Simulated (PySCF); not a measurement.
# EPR parameters of C6H8NSi

Compound: C6H8NSi (doublet state).
Geometry (GFN2-xTB, Å), atoms numbered from 1 in this order:
```
atom  x, y, z in Å
C1    -2.5790    0.7717   -1.6918
C2    -1.7637    0.0426   -1.2054
C3    -0.7784   -0.8022   -0.5647
C4    -0.1469   -0.0966    0.6466
C5     0.8320   -1.0381    1.3500
Si6    0.7205    1.5178    0.1227
C7     2.0624    1.2083   -1.0841
N8     2.8279    1.0402   -1.9321
H9    -3.2960    1.3880   -2.1457
H10   -0.0022   -1.0602   -1.2924
H11   -1.2615   -1.7311   -0.2429
H12   -0.9527    0.1482    1.3495
H13    1.6525   -1.3053    0.6858
H14    1.2516   -0.5714    2.2394
H15    0.3291   -1.9553    1.6570
H16    1.0968    2.4522    1.1737
```

The hyperfine couplings belong to this conformer and change with its torsions.

As a line formula: `C#CC[C@@H](C)[SiH]C#N` [radical].

Computed, not measured: UKS B3LYP, pcH-1 on C H N Si, non-relativistic, mean-field spin-orbit, GIAO (PySCF). One conformer (not necessarily the lowest) at the GFN2-xTB geometry, without solvent, vibrations or thermal averaging. The geometry wasn't refined by DFT: couplings that depend on bond lengths, twists or pyramidal angles can differ widely from those at the functional's own minimum, by a factor of two or more for some ions and for spin on atoms past the first row. The SCF solution wasn't tested for stability.

```json
{"g1, g2, g3": "2.00207, 2.00281, 2.00379", "g_iso": "2.00289", "Form of g": "rhombic: the two nearest values differ by 43 % of g3 − g1", "⟨S²⟩": "0.7542 (exact 0.7500)", "α and β electrons": "33, 32", "HOMO–LUMO gap, α and β orbitals": "5.20, 4.77 eV", "Total energy": "-577.61119 Eh"}
```

Isotropic coupling and dipolar principal values T1 to T3, in mT; ρ(0) is the spin density at the nucleus (MHz turned into mT with g_iso):

```
atom  isotope   a_iso  of which spin–orbit     T1     T2    T3  Mulliken spin population  ρ(0) (bohr⁻³)
  C1      13C    0.17                 0.00  -0.07  -0.06  0.13                      0.01         0.0044
  C2      13C    0.02                 0.00  -0.05  -0.02  0.07                      0.00         0.0004
  C3      13C    0.17                 0.00  -0.02  -0.02  0.04                      0.00         0.0041
  C4      13C    0.22                 0.00  -0.11  -0.10  0.20                     -0.01         0.0055
  C5      13C    1.08                 0.00  -0.07  -0.07  0.14                      0.01         0.0269
 Si6     29Si  -15.80                 0.04  -6.33   3.16  3.17                      0.93         0.4999
  C7      13C    0.15                 0.00  -0.32  -0.03  0.35                     -0.08         0.0037
  N8      14N    0.13                 0.00  -0.25  -0.21  0.46                      0.15         0.0113
  H9       1H   -0.05                 0.00  -0.06  -0.03  0.09                      0.00        -0.0003
 H10       1H   -0.03                 0.00  -0.07  -0.06  0.13                      0.00        -0.0002
 H11       1H   -0.10                 0.00  -0.05  -0.03  0.07                      0.00        -0.0006
 H12       1H   -0.05                 0.00  -0.13  -0.07  0.20                      0.00        -0.0003
 H13       1H    0.02                 0.00  -0.09  -0.03  0.12                      0.00         0.0001
 H14       1H    0.11                 0.00  -0.10  -0.03  0.13                      0.00         0.0007
 H15       1H    0.91                 0.00  -0.06  -0.03  0.09                      0.01         0.0057
 H16       1H    0.71                 0.00  -0.37   0.06  0.31                     -0.01         0.0044
```

The Mulliken spin populations are largest on Si6 (+0.93), N8 (+0.15) and C7 (-0.08). The positive populations add up to 1.11 and the negative ones to -0.11, together 2S = 1. The angles at Si6 add up to 342.6°, so it is pyramidal.

Under fast tumbling the dipolar parts average out, and these isotropic splittings remain: 1 × 1H (H16, I = 1/2, 2 lines) with 0.71 mT, 3 × 1H (H13/H14/H15, I = 1/2, 4 lines) with 0.35 mT, 1 × 14N (N8, I = 1, 3 lines) with 0.13 mT, 1 × 1H (H11, I = 1/2, 2 lines) with 0.10 mT, 1 × 1H (H9, I = 1/2, 2 lines) with 0.05 mT and 1 × 1H (H12, I = 1/2, 2 lines) with 0.05 mT.

Nuclei that the bonding pattern makes equivalent are averaged, as if the motion that swaps them (rotation, inversion, ring flip) were fast. The three 1H nuclei of mean +9.7 MHz run from 0.6 to 25.5 MHz in the frozen geometry.

The 13C coupling of C5 (30.3 MHz) shows only in satellite lines or after enrichment, since that isotope makes up about 1.07 % of natural carbon.

The 29Si coupling of Si6 (-443.0 MHz) shows only in satellite lines or after enrichment, since that isotope makes up about 4.7 % of natural silicon.

Time and hardware: the PySCF run behind this (16 atoms in its input) needed 1.7 min on one thread of Arm Neoverse V2, with a peak memory of 1.1 GiB. The host was shared with other jobs, which can slow a run.
